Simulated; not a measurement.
The gradient vanishes at this geometry of [GaI2]+.

```xyz
3

Ga     0.1440     0.7863     1.0121
I     -0.1805     0.9966    -1.5700
I      0.0365    -1.7830     0.5579
```
Charge +1, spin multiplicity 3.

Question: A frequency calculation with PBE/def2-TZVP with def2 ECPs, unrestricted follows. What does it show?

Answer: Minimum. Harmonic wavenumbers (cm⁻¹): 66, 178, 196. At this level the state lies 36.9 kcal/mol above the end found at multiplicity 1. At this point <S²> = 2.00. Spin–orbit coupling is left out, which matters for heavy atoms.
